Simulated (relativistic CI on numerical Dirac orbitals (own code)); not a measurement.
# Forbidden transitions in Hs⁴⁸⁺

Calculated at this level of theory: Dirac-Coulomb-Breit CI, orbitals from a KLI potential per configuration, a model potential for QED, unscaled Slater integrals (own radial code, finite nucleus).

CI space (outside the closed core [Ar] 3d10 4s2): 4p⁶4d¹⁰4f¹⁴, 4p⁶4d¹⁰4f¹³5s, 4p⁶4d¹⁰4f¹²5s², 4p⁶4d¹⁰4f¹³5p, 4p⁶4d¹⁰4f¹²5s5p, 4p⁶4d⁹4f¹⁴5s, 4p⁶4d¹⁰4f¹³5d, 4p⁶4d⁹4f¹³5s², 4p⁶4d¹⁰4f¹²5p², 4p⁶4d¹⁰4f¹²5s5d, 4p⁶4d¹⁰4f¹³5f, 4p⁶4d⁹4f¹³5s5p, 4p⁶4d¹⁰4f¹²5p5d, 4p⁶4d⁹4f¹⁴5p, 4p⁶4d¹⁰4f¹³6s, 4p⁶4d¹⁰4f¹³5g, 4p⁶4d⁸4f¹⁴5s², 4p⁶4d⁹4f¹³5p², 4p⁶4d⁹4f¹³5s5d, 4p⁶4d¹⁰4f¹²5d², 4p⁶4d¹⁰4f¹³6p, 4p⁵4d¹⁰4f¹³5s², 4p⁶4d⁹4f¹⁴5d, 4p⁵4d¹⁰4f¹⁴5s, 4p⁶4d⁸4f¹⁴5s5p, 4p⁶4d¹⁰4f¹³6d, 4p⁶4d⁹4f¹³5p5d, 4p⁵4d¹⁰4f¹³5s5p, 4p⁶4d⁹4f¹⁴5f, 4p⁶4d¹⁰4f¹³6f, 4p⁶4d⁸4f¹⁴5p², 4p⁶4d⁸4f¹⁴5s5d, 4p⁶4d¹⁰4f¹³7s, 4p⁶4d⁹4f¹³5d², 4p⁵4d¹⁰4f¹⁴5p, 4p⁶4d⁹4f¹⁴6s. Levels of other configurations are missing.

```
λ vac (nm)                      Lower                       Upper  Type   A (s⁻¹)  log gf
    1.6907     4p⁶4d¹⁰4f¹³5s ³F°2 [4]  4p⁶4d¹⁰4f¹²5s5p ³P°0 [226]    E2  3.10e+08   -4.88
    1.7658     4p⁶4d¹⁰4f¹³5s ³F°4 [2]  4p⁶4d¹⁰4f¹²5s5p ³P°2 [129]    E2  4.60e+08   -3.97
    1.7816     4p⁶4d¹⁰4f¹³5s ³F°4 [2]  4p⁶4d¹⁰4f¹²5s5p ³H°6 [126]    E2  6.18e+07   -4.42
    1.7835     4p⁶4d¹⁰4f¹³5s ¹F°3 [3]  4p⁶4d¹⁰4f¹²5s5p ³F°2 [127]    E2  3.69e+08   -4.06
    1.7844     4p⁶4d¹⁰4f¹³5s ³F°4 [2]  4p⁶4d¹⁰4f¹²5s5p ³F°4 [123]    E2  3.23e+08   -3.86
    1.7853     4p⁶4d¹⁰4f¹³5s ³F°3 [5]  4p⁶4d¹⁰4f¹²5s5p ¹F°3 [163]    E2  3.93e+08   -3.88
    1.7874     4p⁶4d¹⁰4f¹³5s ³F°4 [2]  4p⁶4d¹⁰4f¹²5s5p ³G°4 [122]    E2  1.45e+08   -4.21
    1.7904     4p⁶4d¹⁰4f¹³5s ¹F°3 [3]  4p⁶4d¹⁰4f¹²5s5p ³G°4 [122]    E2  7.28e+08   -3.50
    2.4405     4p⁶4d¹⁰4f¹³5s ³F°4 [2]   4p⁶4d¹⁰4f¹²5s5p ³K°6 [63]    E2  3.98e+07   -4.33
    2.4573     4p⁶4d¹⁰4f¹³5s ³F°2 [4]   4p⁶4d¹⁰4f¹²5s5p ³F°2 [86]    E2  6.90e+07   -4.51
    2.4988     4p⁶4d¹⁰4f¹³5s ³F°4 [2]   4p⁶4d¹⁰4f¹²5s5p ⁵I°5 [51]    E2  2.22e+07   -4.64
    5.5412  4p⁶4d¹⁰4f¹²5s5p ⁵G°6 [31]  4p⁶4d¹⁰4f¹²5s5p ⁵I°8 [118]    E2  1.44e+07   -3.95
    5.5480  4p⁶4d¹⁰4f¹²5s5p ³K°6 [63]  4p⁶4d¹⁰4f¹²5s5p ³K°8 [176]    E2  8.97e+06   -4.15
    5.5741  4p⁶4d¹⁰4f¹²5s5p ³D°1 [41]  4p⁶4d¹⁰4f¹²5s5p ³P°0 [135]    M1  4.58e+07   -4.67
    5.7248  4p⁶4d¹⁰4f¹²5s5p ³K°7 [69]  4p⁶4d¹⁰4f¹²5s5p ³K°8 [176]    E2  5.69e+06   -4.32
    5.7248  4p⁶4d¹⁰4f¹²5s5p ³K°7 [69]  4p⁶4d¹⁰4f¹²5s5p ³K°8 [176]    M1  4.48e+07   -3.43
    5.7290  4p⁶4d¹⁰4f¹²5s5p ³I°7 [33]  4p⁶4d¹⁰4f¹²5s5p ⁵I°8 [118]    E2  5.85e+06   -4.31
    5.7290  4p⁶4d¹⁰4f¹²5s5p ³I°7 [33]  4p⁶4d¹⁰4f¹²5s5p ⁵I°8 [118]    M1  4.46e+07   -3.43
    5.7294  4p⁶4d¹⁰4f¹²5s5p ³H°6 [70]  4p⁶4d¹⁰4f¹²5s5p ³K°8 [176]    E2  9.03e+06   -4.12
    5.7452  4p⁶4d¹⁰4f¹²5s5p ³H°6 [34]  4p⁶4d¹⁰4f¹²5s5p ⁵I°8 [118]    E2  4.56e+06   -4.42
```

Terms are leading LS components. Brackets give the number of a level in order of energy, since labels repeat. The list gives strong lines, with weight on those to low levels, among the lowest 400 of 4990 levels, so that lines to higher ones, which can be the strongest, are missing. Levels whose partners in the same complex of configurations lie outside the list can be far off, and so can their lines. Rates are taken at the computed energies, electric ones in the length gauge.

At this charge energies of transitions that change n are usually good to better than 1 %, and those within a shell (Δn = 0) to a few per cent.

**Question.** From the table, what is the radiative lifetime of 4p⁶4d¹⁰4f¹²5s5p ⁵I°8?

**Answer.** The listed rates from this level add up to about 6.94e+07 s⁻¹, 100 % of its decay; with all channels τ = 1.44e-08 s.

LS names give the leading component of a level, which can be under half, so a name can repeat, a term be missing and a line seem to break the LS rules.

Run time: the calculation behind this took 6.5 s (wall time) on one thread (processor not recorded).
